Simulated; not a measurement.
Program: an electronic-structure code. Geometries: PBE0-D4/def2-TZVP. ΔE: electronic, gas phase. CCSD(T)/CBS adds triple-zeta CCSD(T) − MP2 to the extrapolated MP2 energy (def2 sets, frozen cores). DFT in def2-TZVPP. Each species was taken in one conformer, which may not be the lowest.

Consider the isomerisation: `CCB(F)Cl` → `CB(Cl)CF`.

CCSD(T)/CBS gives +1.93 eV.

Another level gave +1.90 eV. Which?
A. B97M-V/def2-TZVPP
B. PBE-D4/def2-TZVPP
C. MP2/def2-TZVPP
D. PBE-QIDH/def2-TZVPP

A. B97M-V 1.90, PBE-QIDH 1.95, PBE-D4 1.82, MP2/def2-TZVPP 2.01 eV.

What do rigid-rotor, harmonic-oscillator terms from PBE0-D4/def2-TZVP frequencies (298.15 K, 1 bar) make of the CCSD(T)/CBS value? (Estimate.)

The calculation gave: ΔZPE = -0.06 eV, ΔH = +1.88 eV, ΔS = 14 J/(mol·K), ΔG = +1.84 eV. Modes under 50 cm⁻¹ make the entropy rough.

Largest T1 diagnostic among the species: 0.011.

At CCSD(T), def2-SVP lies +0.14 eV from the extrapolated value and def2-TZVPP +0.01 eV. From BLYP to BHLYP (50 % exact exchange), in def2-TZVPP and without D4, ΔE moves by +0.09 eV. Leaving LDA and LC-ωPBE aside and taking each functional with its dispersion term where it has one, the values, not all of them listed here, spread over 0.14 eV, from revPBE-D4 to PBE-QIDH. LDA lies +0.05 eV from PBE without D4.

CCSD(T)/CBS has its own doubt, a few kJ/mol and more with outer-core shells, so smaller differences from it don't rank the levels.

Wall times of runs on species here (10 atoms): revPBE-D4/def2-TZVPP single point (2 runs), 1.4 s each; PBE0-D4/def2-TZVPP single point (2 runs), 1.9 to 2.1 s each; B97M-V/def2-TZVPP single point (2 runs), 5.5 to 6 s each; PBE0-D4/def2-TZVP vibrational analysis (2 runs), 88 s to 1.8 min each. They ran on 4 threads of Arm Neoverse V2 or Intel Xeon Platinum 8488C. The hosts were shared, so the times are rough. The program was a development build.
